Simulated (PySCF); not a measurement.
Isomers of C3H13NSSi2, mass 151.031 u with the commonest isotopes. Computed with PBE0/pcSseg-1 in PySCF (dipole) on a GFN2-xTB geometry, gas phase. One conformer each, none proved a minimum here; rigid rotors.

Question: Order these by rotational constant C, smallest first.
A. `[CH3:1][CH:2]([CH3:3])[S:4][SiH2:5][NH:6][SiH3:7]` with C1–C2–S4–Si5 54°, C2–S4–Si5–N6 173°, S4–Si5–N6–Si7 -176°
B. `[CH3:1][NH:2][SiH2:3][S:4][SiH:5]([CH3:6])[CH3:7]` with C1–N2–Si3–S4 -61°, N2–Si3–S4–Si5 -165°, Si3–S4–Si5–C6 71°
C. `[CH3:1][CH2:2][CH2:3][S:4][SiH2:5][NH:6][SiH3:7]` with C1–C2–C3–S4 175°, C2–C3–S4–Si5 72°, C3–S4–Si5–N6 164°, S4–Si5–N6–Si7 170°
D. `[CH3:1][CH2:2][NH:3][Si@H:4]([SiH3:5])[S:6][CH3:7]` with C1–C2–N3–Si4 133°, C2–N3–Si4–Si5 -56°, N3–Si4–S6–C7 176°

Answer: C (460.9 MHz), A (560.3 MHz), D (642.8 MHz), B (656.2 MHz).

Question: Order these by rotational constant A, largest first.
A. `[CH3:1][NH:2][SiH2:3][S:4][SiH:5]([CH3:6])[CH3:7]` with C1–N2–Si3–S4 -61°, N2–Si3–S4–Si5 -165°, Si3–S4–Si5–C6 71°
B. `[CH3:1][CH2:2][CH2:3][S:4][SiH2:5][NH:6][SiH3:7]` with C1–C2–C3–S4 175°, C2–C3–S4–Si5 72°, C3–S4–Si5–N6 164°, S4–Si5–N6–Si7 170°
C. `[CH3:1][CH2:2][NH:3][Si@H:4]([SiH3:5])[S:6][CH3:7]` with C1–C2–N3–Si4 133°, C2–N3–Si4–Si5 -56°, N3–Si4–S6–C7 176°
D. `[CH3:1][CH:2]([CH3:3])[S:4][SiH2:5][NH:6][SiH3:7]` with C1–C2–S4–Si5 54°, C2–S4–Si5–N6 173°, S4–Si5–N6–Si7 -176°
E. `[CH3:1][C@@H:2]([CH2:3][SiH3:4])[NH:5][SiH2:6][SH:7]` with C1–C2–C3–Si4 -67°, C1–C2–N5–Si6 89°, C2–N5–Si6–S7 178°, N5–Si6–S7–H -57°

Answer: B (4306 MHz), E (3912 MHz), D (3763 MHz), A (2843 MHz), C (1905 MHz).

Question: Order these by rotational constant B, smallest first.
A. `[CH3:1][NH:2][SiH2:3][S:4][SiH:5]([CH3:6])[CH3:7]` with C1–N2–Si3–S4 -61°, N2–Si3–S4–Si5 -165°, Si3–S4–Si5–C6 71°
B. `[CH3:1][C@@H:2]([CH2:3][SiH3:4])[NH:5][SiH2:6][SH:7]` with C1–C2–C3–Si4 -67°, C1–C2–N5–Si6 89°, C2–N5–Si6–S7 178°, N5–Si6–S7–H -57°
C. `[CH3:1][CH2:2][CH2:3][S:4][SiH2:5][NH:6][SiH3:7]` with C1–C2–C3–S4 175°, C2–C3–S4–Si5 72°, C3–S4–Si5–N6 164°, S4–Si5–N6–Si7 170°
D. `[CH3:1][CH:2]([CH3:3])[S:4][SiH2:5][NH:6][SiH3:7]` with C1–C2–S4–Si5 54°, C2–S4–Si5–N6 173°, S4–Si5–N6–Si7 -176°
E. `[CH3:1][NH:2][SiH2:3][S:4][C@H:5]([CH3:6])[SiH3:7]` with C1–N2–Si3–S4 -178°, N2–Si3–S4–C5 -177°, Si3–S4–C5–C6 -95°
F. `[CH3:1][CH2:2][NH:3][Si@H:4]([SiH3:5])[S:6][CH3:7]` with C1–C2–N3–Si4 133°, C2–N3–Si4–Si5 -56°, N3–Si4–S6–C7 176°

Answer: B (479.5 MHz), C (496.8 MHz), D (569.6 MHz), E (582.5 MHz), A (663.0 MHz), F (844.5 MHz).

| SMILES | point group | Ia (u·Å²) | Ib (u·Å²) | Ic (u·Å²) | κ | μa (D) | μb (D) | μc (D) |
| --- | --- | --- | --- | --- | --- | --- | --- | --- |
| CCCS[SiH2]N[SiH3] | C1 | 117.36 | 1017.17 | 1096.51 | -0.98 | 0.49 | 0.73 | 0.32 |
| CC(C)S[SiH2]N[SiH3] | C1 | 134.30 | 887.22 | 901.99 | -0.99 | 0.77 | 0.69 | 0.41 |
| CN[SiH2]S[C@H](C)[SiH3] | C1 | 135.38 | 867.55 | 919.61 | -0.98 | 1.13 | 1.04 | 0.52 |
| CN[SiH2]S[SiH](C)C | C1 | 177.79 | 762.22 | 770.18 | -0.99 | 0.04 | 0.41 | 1.23 |
| C[C@@H](C[SiH3])N[SiH2]S | C1 | 129.19 | 1053.86 | 1105.09 | -0.99 | 1.99 | 0.09 | 0.34 |
| CCN[Si@H]([SiH3])SC | C1 | 265.26 | 598.45 | 786.16 | -0.68 | 0.64 | 0.48 | 0.63 |

Run times: 6 timed runs behind this (PBE0/pcSseg-1 NMR shielding; inputs of 20 atoms) took 34 to 91 s of wall time each (median 63 s), on one thread of various Arm Neoverse and Intel Xeon processors. The hosts were shared with other jobs.
